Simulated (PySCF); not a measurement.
# Correlation energy of Bi (bismuth, neutral)

[Xe] 4f14 5d10 6s2 6p2 7s1, high-spin 4P determinant (an excited configuration). All numbers are calculated (PySCF 2.14, the spin-free X2C one-electron Hamiltonian (Gaussian nucleus), in aug-cc-pVQZ-DK3 (10s9p7d4f2g, 118 functions)). Frozen: [Xe] 4f14 5d10; 5 electrons correlated.

```json
{"level": "CCSD", "correlation energy (mhartree)": "-60.42"}
{"level": "(T)", "correlation energy (mhartree)": "-1.89"}
{"level": "CCSD(T)", "correlation energy (mhartree)": "-62.31"}
```

Diagnostics: T1 = 0.013, D1 = 0.0375, largest double amplitude 0.064.

Spin-orbit coupling is strong in this species (close to jj coupling), so the high-spin LS determinant is a model state, not a physical level. The outer electron is Rydberg-like, and this basis confines it to a smaller radius and binds it less than a complete one would.

Cost of the coupled-cluster step: roughly 30 core-seconds, for 5 correlated electrons.

Iterations:

```
CC2 = 0
CCSD nocc = (np.int64(4), np.int64(1)), nmo = (79, 79)
frozen orbitals [[0, 1, 2, 3, 4, 5, 6, 7, 8, 9, 10, 11, 12, 13, 14, 15, 16, 17, 18, 19, 20, 21, 22, 23, 24, 25, 26, 27, 28, 29, 30, 31, 32, 33, 34, 35, 36, 37, 38], [0, 1, 2, 3, 4, 5, 6, 7, 8, 9, 10, 11, 12, 13, 14, 15, 16, 17, 18, 19, 20, 21, 22, 23, 24, 25, 26, 27, 28, 29, 30, 31, 32, 33, 34, 35, 36, 37, 38]]
max_cycle = 100
direct = 0
conv_tol = 1e-08
conv_tol_normt = 1e-06
diis_space = 8
diis_start_cycle = 0
Init t2, MP2 energy = -0.0504732644826632
Init E_corr(UCCSD) = -0.050473264485631
cycle = 1  E_corr(UCCSD) = -0.0577577763857603  dE = -0.0072845119  norm(t1,t2) = 0.0409203
cycle = 2  E_corr(UCCSD) = -0.059525291386831  dE = -0.001767515  norm(t1,t2) = 0.015187
cycle = 3  E_corr(UCCSD) = -0.0604532567788003  dE = -0.000927965392  norm(t1,t2) = 0.00701735
cycle = 4  E_corr(UCCSD) = -0.0604046391712599  dE = 4.86176075e-05  norm(t1,t2) = 0.00209638
cycle = 5  E_corr(UCCSD) = -0.0604163986715019  dE = -1.17595002e-05  norm(t1,t2) = 0.00128549
cycle = 6  E_corr(UCCSD) = -0.0604247765175105  dE = -8.37784601e-06  norm(t1,t2) = 0.00595349
cycle = 7  E_corr(UCCSD) = -0.0604233360206398  dE = 1.44049687e-06  norm(t1,t2) = 0.000350887
cycle = 8  E_corr(UCCSD) = -0.0604249028076376  dE = -1.566787e-06  norm(t1,t2) = 8.05541e-05
cycle = 9  E_corr(UCCSD) = -0.0604248193599469  dE = 8.34476907e-08  norm(t1,t2) = 3.64098e-05
cycle = 10  E_corr(UCCSD) = -0.0604247044863585  dE = 1.14873588e-07  norm(t1,t2) = 1.64206e-05
cycle = 11  E_corr(UCCSD) = -0.0604246279106076  dE = 7.65757509e-08  norm(t1,t2) = 8.49815e-06
cycle = 12  E_corr(UCCSD) = -0.0604246562515416  dE = -2.83409339e-08  norm(t1,t2) = 3.03151e-06
cycle = 13  E_corr(UCCSD) = -0.0604246485211339  dE = 7.73040762e-09  norm(t1,t2) = 1.04665e-06
cycle = 14  E_corr(UCCSD) = -0.0604246506009129  dE = -2.07977893e-09  norm(t1,t2) = 3.89716e-07
UCCSD converged
E(UCCSD) = -21526.72043713971  E_corr = -0.06042465060091286
UCCSD(T) correction = -0.00189375745066616
```

Spin-orbit coupling is strong in this species, so the high-spin LS determinant is a model state.
